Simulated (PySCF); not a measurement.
H6BP (SMILES B.P), singlet, geometry from GFN2-xTB; PBE0/6-31G*, SS(V)PE(methanol) (PySCF).

PySCF was given this input:
```python
from pyscf import gto, scf, dft, solvent

mol = gto.Mole()
mol.atom = '''
    B     0.459817    1.060597    0.728141
    H     1.593931    0.790807    0.973153
    H     0.334903    2.000203    0.006637
    H    -0.243595    1.096098    1.688860
    P    -0.181665   -0.419023   -0.287675
    H     0.413890   -0.761625   -1.492169
    H    -1.488274   -0.445595   -0.751285
    H    -0.184959   -1.697533    0.249229
'''
mol.basis = '6-31g*'
mol.charge = 0
mol.spin = 0
mol.verbose = 4
mol.build()

mf = dft.RKS(mol)
mf.xc = 'pbe0'
mf = mf.PCM()
mf.with_solvent.method = 'SS(V)PE'
mf.with_solvent.eps = 32.613
mf.kernel()
```

Q: Predict the main parts of the log of this PySCF run.

A: 
```
PySCF version 2.14.0

[INPUT] verbose = 4
[INPUT] num. atoms = 8
[INPUT] num. electrons = 26
[INPUT] charge = 0
[INPUT] spin (= nelec alpha-beta = 2S) = 0
[INPUT] symmetry False subgroup None
[INPUT] Mole.unit = angstrom
[INPUT] Symbol           X                Y                Z      unit          X                Y                Z       unit  Magmom
[INPUT]  1 B      0.459817000000   1.060597000000   0.728141000000 AA    0.868928197419   2.004237858535   1.375987070067 Bohr   0.0
[INPUT]  2 H      1.593931000000   0.790807000000   0.973153000000 AA    3.012093051454   1.494408647389   1.838992647299 Bohr   0.0
[INPUT]  3 H      0.334903000000   2.000203000000   0.006637000000 AA    0.632874948295   3.779835863533   0.012542112289 Bohr   0.0
[INPUT]  4 H     -0.243595000000   1.096098000000   1.688860000000 AA   -0.460327835313   2.071325025684   3.191482862733 Bohr   0.0
[INPUT]  5 P     -0.181665000000  -0.419023000000  -0.287675000000 AA   -0.343297096419  -0.791838709894  -0.543626962884 Bohr   0.0
[INPUT]  6 H      0.413890000000  -0.761625000000  -1.492169000000 AA    0.782138745696  -1.439262659622  -2.819790741566 Bohr   0.0
[INPUT]  7 H     -1.488274000000  -0.445595000000  -0.751285000000 AA   -2.812430258311  -0.842052512476  -1.419722891494 Bohr   0.0
[INPUT]  8 H     -0.184959000000  -1.697533000000   0.249229000000 AA   -0.349521854273  -3.207872457411   0.470974552299 Bohr   0.0

nuclear repulsion = 59.9798539495434
number of shells = 26
number of NR pGTOs = 102
number of NR cGTOs = 44
basis = 6-31g*
ecp = {}

******** <class 'pyscf.solvent._attach_solvent.PCMRKS'> ********
method = PCMRKS
initial guess = minao
damping factor = 0
level_shift factor = 0
DIIS = <class 'pyscf.scf.diis.CDIIS'>
diis_start_cycle = 1
diis_space = 8
diis_damp = 0
SCF conv_tol = 1e-09
SCF conv_tol_grad = None
SCF max_cycles = 50
direct_scf = True
direct_scf_tol = 1e-13
XC library pyscf.dft.libxc version 7.1.2
    S. Lehtola, C. Steigemann, M. J. T. Oliveira, and M. A. L. Marques,  SoftwareX 7, 1–5 (2018)
XC functionals = pbe0
    C. Adamo and V. Barone,  J. Chem. Phys. 110, 6158 (1999)
    M. Ernzerhof and G. E. Scuseria,  J. Chem. Phys. 110, 5029 (1999)
radial grids:
    Treutler-Ahlrichs [JCP 102, 346 (1995); DOI:10.1063/1.469408] (M4) radial grids

becke partition: Becke, JCP 88, 2547 (1988); DOI:10.1063/1.454033
pruning grids: <function nwchem_prune>
grids dens level: 3
symmetrized grids: False
atomic radii adjust function: <function treutler_atomic_radii_adjust>
small_rho_cutoff = 0
******** <class 'pyscf.solvent.pcm.PCM'> (In testing) ********

WARN: PCM is an experimental feature. It is still in testing.
Features and APIs may be changed in the future.

lebedev_order = 29 (302 grids per sphere)
eps = 32.613
frozen = False
Set gradient conv threshold to 3.16228e-05
Initial guess from minao.
tot grids = 92080
PCM E_diel = -0.000339322682503783
Solvent Energy = -0.000339322682503783
init E= -369.497082491912
  HOMO = -0.371762285255068  LUMO = 0.0149416498537935  gap/eV = 10.52275
PCM E_diel = -0.0205600688753728
Solvent Energy = -0.0205600688753728
cycle= 1 E= -369.550811422178  delta_E= -0.0537  |g|= 0.318  |ddm|= 2.15
  HOMO = -0.260030973773987  LUMO = 0.052748536586521  gap/eV = 8.51116
PCM E_diel = -0.00830973726585003
Solvent Energy = -0.00830973726585003
cycle= 2 E= -369.560765278905  delta_E= -0.00995  |g|= 0.273  |ddm|= 0.731
  HOMO = -0.317993346490868  LUMO = 0.0509195452603793  gap/eV = 10.03863
PCM E_diel = -0.0126962234343293
Solvent Energy = -0.0126962234343293
cycle= 3 E= -369.587826164921  delta_E= -0.0271  |g|= 0.00864  |ddm|= 0.343
  HOMO = -0.318869956652866  LUMO = 0.0520337734264692  gap/eV = 10.09280
PCM E_diel = -0.0127680407250588
Solvent Energy = -0.0127680407250588
cycle= 4 E= -369.587851452384  delta_E= -2.53e-05  |g|= 0.00266  |ddm|= 0.0142
  HOMO = -0.318799094391862  LUMO = 0.0517103655956395  gap/eV = 10.08208
PCM E_diel = -0.0127529746969608
Solvent Energy = -0.0127529746969608
cycle= 5 E= -369.587853674878  delta_E= -2.22e-06  |g|= 0.000737  |ddm|= 0.00494
  HOMO = -0.318705692056686  LUMO = 0.0518288198307443  gap/eV = 10.08276
PCM E_diel = -0.0127515547925403
Solvent Energy = -0.0127515547925403
cycle= 6 E= -369.58785386661  delta_E= -1.92e-07  |g|= 0.000107  |ddm|= 0.00116
  HOMO = -0.31871049801156  LUMO = 0.0518076414201114  gap/eV = 10.08231
PCM E_diel = -0.0127508985357707
Solvent Energy = -0.0127508985357707
cycle= 7 E= -369.587853870499  delta_E= -3.89e-09  |g|= 7.23e-06  |ddm|= 0.0002
  HOMO = -0.31871151332896  LUMO = 0.0518090698774434  gap/eV = 10.08238
PCM E_diel = -0.0127512148023516
Solvent Energy = -0.0127512148023516
cycle= 8 E= -369.587853870527  delta_E= -2.85e-11  |g|= 8.43e-07  |ddm|= 2.68e-05
  HOMO = -0.318711422538959  LUMO = 0.0518090178645328  gap/eV = 10.08237
PCM E_diel = -0.0127511960669652
Solvent Energy = -0.0127511960669652
Extra cycle  E= -369.587853870527  delta_E= -2.27e-13  |g|= 2.84e-07  |ddm|= 1.8e-06
converged SCF energy = -369.587853870527
```
